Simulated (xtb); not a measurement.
xtb input (GFN1-xTB):

```bash
xtb mol.xyz --gfn 1 --sp --chrg 1 --uhf 1
```
mol.xyz:
```
2

B     -0.00000000    -0.00000000    -0.20072794
H      0.00000000     0.00000000     1.00363971
```

Output:

```
-----------------------------------------------------------
     |                   =====================                   |
     |                           x T B                           |
     |                   =====================                   |
     |                         S. Grimme                         |
     |          Mulliken Center for Theoretical Chemistry        |
     |                    University of Bonn                     |
      -----------------------------------------------------------

   xtb is free software: you can redistribute it and/or modify it under
   the terms of the GNU Lesser General Public License as published by
   the Free Software Foundation, either version 3 of the License, or
   (at your option) any later version.

   xtb is distributed in the hope that it will be useful,
   but WITHOUT ANY WARRANTY; without even the implied warranty of
   MERCHANTABILITY or FITNESS FOR A PARTICULAR PURPOSE.  See the
   GNU Lesser General Public License for more details.

   Cite this work as:
   * C. Bannwarth, E. Caldeweyher, S. Ehlert, A. Hansen, P. Pracht,
     J. Seibert, S. Spicher, S. Grimme, WIREs Comput. Mol. Sci., 2020, 11,
     e01493. DOI: 10.1002/wcms.1493

   for GFN2-xTB:
   * C. Bannwarth, S. Ehlert and S. Grimme., J. Chem. Theory Comput., 2019,
     15, 1652-1671. DOI: 10.1021/acs.jctc.8b01176
   for GFN1-xTB:
   * S. Grimme, C. Bannwarth, P. Shushkov, J. Chem. Theory Comput., 2017,
     13, 1989-2009. DOI: 10.1021/acs.jctc.7b00118
   for GFN0-xTB:
   * P. Pracht, E. Caldeweyher, S. Ehlert, S. Grimme, ChemRxiv, 2019, preprint.
     DOI: 10.26434/chemrxiv.8326202.v1
   for GFN-FF:
   * S. Spicher and S. Grimme, Angew. Chem. Int. Ed., 2020, 59, 15665-15673.
     DOI: 10.1002/anie.202004239

   for ALPB and GBSA implicit solvation:
   * S. Ehlert, M. Stahn, S. Spicher, S. Grimme, J. Chem. Theory Comput.,
     2021, 17, 4250-4261. DOI: 10.1021/acs.jctc.1c00471

   for ddCOSMO and CPCM-X implicit solvation:
   * M. Stahn, S. Ehlert, S. Grimme, J. Phys. Chem. A,
     2023, XX, XXXX-XXXX. DOI: 10.1021/acs.jpca.3c04382

   for DFT-D4:
   * E. Caldeweyher, C. Bannwarth and S. Grimme, J. Chem. Phys., 2017,
     147, 034112. DOI: 10.1063/1.4993215
   * E. Caldeweyher, S. Ehlert, A. Hansen, H. Neugebauer, S. Spicher,
     C. Bannwarth and S. Grimme, J. Chem. Phys., 2019, 150, 154122.
     DOI: 10.1063/1.5090222
   * E. Caldeweyher, J.-M. Mewes, S. Ehlert and S. Grimme, Phys. Chem. Chem. Phys.
     2020, 22, 8499-8512. DOI: 10.1039/D0CP00502A

   for sTDA-xTB:
   * S. Grimme and C. Bannwarth, J. Chem. Phys., 2016, 145, 054103.
     DOI: 10.1063/1.4959605

   in the mass-spec context:
   * V. Asgeirsson, C. Bauer and S. Grimme, Chem. Sci., 2017, 8, 4879.
     DOI: 10.1039/c7sc00601b
   * J. Koopman and S. Grimme, ACS Omega 2019, 4, 12, 15120-15133.
     DOI: 10.1021/acsomega.9b02011

   for metadynamics refer to:
   * S. Grimme, J. Chem. Theory Comput., 2019, 155, 2847-2862
     DOI: 10.1021/acs.jctc.9b00143

   for SPH calculations refer to:
   * S. Spicher and S. Grimme, J. Chem. Theory Comput., 2021, 17, 1701-1714
     DOI: 10.1021/acs.jctc.0c01306

   for ONIOM refer to:
   * C. Plett, A. Katbashev, S. Ehlert, S. Grimme, M. Bursch,
     Phys. Chem. Chem. Phys., 2023, 25, 17860-17868. DOI: 10.1039/D3CP02178E

   for DIPRO refer to:
   * J. Kohn, N. Gildemeister, S. Grimme, D. Fazzi, A. Hansen,
     J. Chem. Phys., 2023, just accepted.

   for PTB refer to:
   * S. Grimme, M. Mueller, A. Hansen, J. Chem. Phys., 2023, 158, 124111.
     DOI: 10.1063/5.0137838

   with help from (in alphabetical order)
   P. Atkinson, C. Bannwarth, F. Bohle, G. Brandenburg, E. Caldeweyher
   M. Checinski, S. Dohm, S. Ehlert, S. Ehrlich, I. Gerasimov, C. Hölzer
   A. Katbashev, J. Kohn, J. Koopman, C. Lavigne, S. Lehtola, F. März, M. Müller,
   F. Musil, H. Neugebauer, J. Pisarek, C. Plett, P. Pracht, F. Pultar,
   J. Seibert, P. Shushkov, S. Spicher, M. Stahn, M. Steiner, T. Strunk,
   J. Stückrath, T. Rose, and J. Unsleber

   ID    Z sym.   atoms
    1    5 B      1
    2    1 H      2

           -------------------------------------------------
          |                Calculation Setup                |
           -------------------------------------------------

           -------------------------------------------------
          |                 G F N 1 - x T B                 |
           -------------------------------------------------

        Reference                      10.1021/acs.jctc.7b00118
      * Hamiltonian:
        H0-scaling (s, p, d)           1.850000    2.250000    2.000000
        zeta-weighting                 0.000000
      * Dispersion:
        s8                             2.400000
        a1                             0.630000
        a2                             5.000000
        s9                             0.000000
      * Repulsion:
        kExp                           1.500000
        rExp                           1.000000
      * Coulomb:
        alpha                          2.000000
        third order                    atomic
        anisotropic                    false
      * Halogen bond correction:
        rad-scale                      1.300000
        damping                        0.440000

          ...................................................
          :                      SETUP                      :
          :.................................................:
          :  # basis functions                   6          :
          :  # atomic orbitals                   6          :
          :  # shells                            4          :
          :  # electrons                         3          :
          :  # halogen bonds                     0          :
          :  max. iterations                   250          :
          :  Hamiltonian                  GFN1-xTB          :
          :  restarted?                      false          :
          :  GBSA solvation                  false          :
          :  PC potential                    false          :
          :  electronic temp.          300.0000000     K    :
          :  accuracy                    1.0000000          :
          :  -> integral cutoff          0.2500000E+02      :
          :  -> integral neglect         0.1000000E-07      :
          :  -> SCF convergence          0.1000000E-05 Eh   :
          :  -> wf. convergence          0.2000000E-04 e    :
          :  Broyden damping             0.4000000          :
          :  net charge                          1          :
          :  unpaired electrons                  1          :
          ...................................................

 iter      E             dE          RMSdq      gap      omega  full diag
   1     -1.2231261 -0.122313E+01  0.203E+00    2.46       0.0  T
   2     -1.2300073 -0.688116E-02  0.541E-01    2.26       1.0  T
   3     -1.2300746 -0.673365E-04  0.333E-01    2.23       1.0  T
   4     -1.2300748 -0.154731E-06  0.157E-03    2.23      45.1  T
   5     -1.2300748 -0.717382E-09  0.302E-06    2.23   23402.9  T
   6     -1.2300748  0.666134E-15  0.105E-06    2.23   67324.5  T

   *** convergence criteria satisfied after 6 iterations ***

         #    Occupation            Energy/Eh            Energy/eV
      -------------------------------------------------------------
         1        2.0000           -0.9073105             -24.6892
         2        1.0000           -0.7738897             -21.0586 (HOMO)
         3                         -0.6919080             -18.8278 (LUMO)
         4                         -0.6919080             -18.8278
         5                         -0.4100660             -11.1585
         6                         -0.1051842              -2.8622
      -------------------------------------------------------------
                  HL-Gap            0.0819816 Eh            2.2308 eV
             Fermi-level           -0.7867494 Eh          -21.4085 eV

 SCC (total)                   0 d,  0 h,  0 min,  0.001 sec
 SCC setup                      ...        0 min,  0.000 sec (  6.981%)
 Dispersion                     ...        0 min,  0.000 sec (  3.956%)
 classical contributions        ...        0 min,  0.000 sec (  1.835%)
 integral evaluation            ...        0 min,  0.000 sec ( 11.142%)
 iterations                     ...        0 min,  0.000 sec ( 55.919%)
 molecular gradient             ...        0 min,  0.000 sec (  9.378%)
 printout                       ...        0 min,  0.000 sec (  9.726%)

         :::::::::::::::::::::::::::::::::::::::::::::::::::::
         ::                     SUMMARY                     ::
         :::::::::::::::::::::::::::::::::::::::::::::::::::::
         :: total energy              -1.219668010060 Eh    ::
         :: gradient norm              0.004552808281 Eh/a0 ::
         :: HOMO-LUMO gap              2.230834111117 eV    ::
         ::.................................................::
         :: SCC energy                -1.230074768689 Eh    ::
         :: -> electrostatic           0.186678747835 Eh    ::
         :: repulsion energy           0.010515197224 Eh    ::
         :: dispersion energy         -0.000108438595 Eh    ::
         :: halogen bond corr.         0.000000000000 Eh    ::
         :: add. restraining           0.000000000000 Eh    ::
         :: total charge               1.000000000000 e     ::
         :::::::::::::::::::::::::::::::::::::::::::::::::::::

           -------------------------------------------------
          |                Property Printout                |
           -------------------------------------------------

    * Orbital Energies and Occupations

         #    Occupation            Energy/Eh            Energy/eV
      -------------------------------------------------------------
         1        2.0000           -0.9073105             -24.6892
         2        1.0000           -0.7738897             -21.0586 (HOMO)
         3                         -0.6919080             -18.8278 (LUMO)
         4                         -0.6919080             -18.8278
         5                         -0.4100660             -11.1585
         6                         -0.1051842              -2.8622
      -------------------------------------------------------------
                  HL-Gap            0.0819816 Eh            2.2308 eV
             Fermi-level           -0.7867494 Eh          -21.4085 eV

  Mulliken/CM5 charges         n(s)   n(p)   n(d)
     1B     0.77846  0.68115   1.563  0.659  0.000
     2H     0.22154  0.31885   0.778  0.000  0.000

Wiberg/Mayer (AO) data.
largest (>0.10) Wiberg bond orders for each atom

 ---------------------------------------------------------------------------
     #   Z sym  total        # sym  WBO       # sym  WBO       # sym  WBO
 ---------------------------------------------------------------------------
     1   5 B    0.924 --     2 H    0.924
     2   1 H    0.924 --     1 B    0.924
 ---------------------------------------------------------------------------

Topologies differ in total number of bonds
Writing topology from bond orders to xtbtopo.mol

 dipole moment from electron density (au)
     X       Y       Z
   0.0000   0.0000   0.1849  total (Debye):    0.470

           -------------------------------------------------
          | TOTAL ENERGY               -1.219668010060 Eh   |
          | GRADIENT NORM               0.004552808281 Eh/α |
          | HOMO-LUMO GAP               2.230834111117 eV   |
           -------------------------------------------------

------------------------------------------------------------------------
------------------------------------------------------------------------
 total:
Note: The following floating-point exceptions are signalling: IEEE_DENORMAL
normal termination of xtb
 SCF:
```
